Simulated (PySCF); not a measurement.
Ga(H)(F)2(HOMe) (CH5F2GaO), SMILES CO.[F][GaH][F] (of its parts, which are bonded in the computed structure), neutral, multiplicity 1.

Geometry: PBE-D3(BJ)/def2-SVP. The structure was generated by enumeration; whether it is a known compound was not checked.

Level of theory: PBE-D3(BJ)/def2-SVP run with PySCF 2.14.0.

Frequencies are harmonic and unscaled.

Computed normal modes with their intensities:
```csv
mode,ν (cm⁻¹),IR (km/mol),moving atoms (share of kinetic energy)
1,93,8.8,"F 40 %, C 24 %, H 22 %, O 11 %"
2,111,1.4,"H 83 %, F 13 %"
3,140,6.7,"F 42 %, H 27 %, C 24 %"
4,183,9.1,"F 61 %, Ga 14 %, O 11 %"
5,212,42.9,"F 40 %, O 27 %, Ga 19 %, H 14 %"
6,225,4.2,"C 24 %, O 23 %, F 22 %, Ga 18 %, H 13 %"
7,330,48.1,"O 71 %, Ga 16 %, H 10 %"
8,518,69.3,H 91 %
9,562,109.1,H 91 %
10,619,32.9,"F 80 %, Ga 13 %"
11,656,50.2,"F 76 %, Ga 20 %"
12,735,140.8,H 86 %
13,1011,83.7,"C 48 %, O 44 %"
14,1073,58.0,H 88 %
15,1138,0.3,"H 77 %, C 18 %"
16,1304,48.8,"H 79 %, C 13 %"
17,1408,2.0,"H 89 %, C 10 %"
18,1412,9.4,H 97 %
19,1436,11.7,H 97 %
20,2006,81.2,H 99 %
21,2983,30.3,H 98 %
22,3089,4.2,"H 90 %, C 10 %"
23,3106,6.1,"H 90 %, C 10 %"
24,3509,148.9,H 94 %
```
